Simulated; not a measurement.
Input (wB97M-V/def2-TZVPD):

Input:
```yaml
crystal:
  periodic: [false, false, false]
  atoms:
    - {symbol: Ni, position_ang: [0.00000000, 0.00000000, 0.00000000]}
basis:
  gaussian:
    orbitals: def2-TZVPD
hamiltonian:
  xc: {name: wB97M-V}
total_charge: -1
magnetization: {spin_polarized: true, initial_magnetization: 1}
scf: {lower_state_search: full}
```

End of the output:

```
integrals: 0.02 GiB planned
315 factors; integrals over basis functions are off by at most 1.2e-4 eV
integrals: 0.05 GiB planned
69 factors; integrals over basis functions are off by at most 1.0e-4 eV
mean field: 0.22 GiB planned
mean field evaluation 1: about -40671.1540 eV, gradient 2.8e2 eV
mean field evaluation 2: about -40672.1074 eV, gradient 2.8e2 eV
mean field evaluation 4: about -40910.8967 eV, gradient 2.7e2 eV
mean field evaluation 8: about -41037.5361 eV, gradient 4.7e-1 eV
mean field evaluation 16: about -41038.6482 eV, gradient 1.0e1 eV
mean field evaluation 32: about -41040.6764 eV, gradient 3.7e-5 eV
mean field evaluation 64: about -41040.6757 eV, gradient 2.7e-2 eV
mean field evaluation 96: about -41040.6705 eV, gradient 1.2e-1 eV
mean field evaluation 128: about -40945.2820 eV, gradient 2.0e2 eV
mean field evaluation 160: about -41023.7735 eV, gradient 1.9e1 eV
mean field evaluation 192: about -41040.6647 eV, gradient 1.5e-4 eV
mean field evaluation 224: about -41038.7722 eV, gradient 1.2e-3 eV
mean field evaluation 256: about -41038.6589 eV, gradient 8.9e-1 eV
mean field evaluation 288: about -41035.7285 eV, gradient 1.2e0 eV
mean field evaluation 320: about -41040.6647 eV, gradient 2.2e-2 eV
mean field -41040.67638236 eV, -1508.2170386820 hartree, gradient 1.7e-6 eV, S^2 0.752676; 15 other end points of the search recorded, 0 dependent functions left out
reference -41040.67640699 eV, -1508.2170395872 hartree; 15, 14 occupied and 33, 34 virtual orbitals, 315 factors
Total energy: -41040.67640699 eV, -1508.2170395872 hartree
```
